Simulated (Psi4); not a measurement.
SSi, triplet, geometry from GFN2-xTB (the spin is typed, not shown lowest); HF/aug-cc-pVDZ in Psi4.

A correct input:

Input for Psi4:
```
memory 2 GB

molecule {
0 3
  Si   -0.00000000   -0.00000000   -1.11967259
  S     0.00000000    0.00000000    0.97971351
}

set basis aug-cc-pvdz
set reference uhf

energy('scf')
print_variables()
```

It converges to -686.38180 Eh.

Edit:
```diff
 set reference uhf
+set docc [16, 1]
```

Problem. Predict the outcome of the edited job.

Solution. docc doesn't fit the electrons and irreps. The program stops before any SCF cycle: `Fatal Error: Input DOCC array has the wrong dimensions`.

Edit:
```diff
-  S     0.00000000    0.00000000    0.97971351
+Ss     0.00000000    0.00000000    0.97971351
 }
```

Problem. Predict the outcome of the edited job.

Solution. The element symbol of atom 2 was typed as Ss. The program stops before any SCF cycle: `qcelemental.exceptions.NotAnElementError: Ss`.

Edit:
```diff
 set basis aug-cc-pvdz
-set reference uhf
```

Problem. What happens when this is run?

Solution. The reference was left at its restricted default for an open shell. The program stops before any SCF cycle: `Fatal Error: RHF: RHF reference is only for singlets.`.
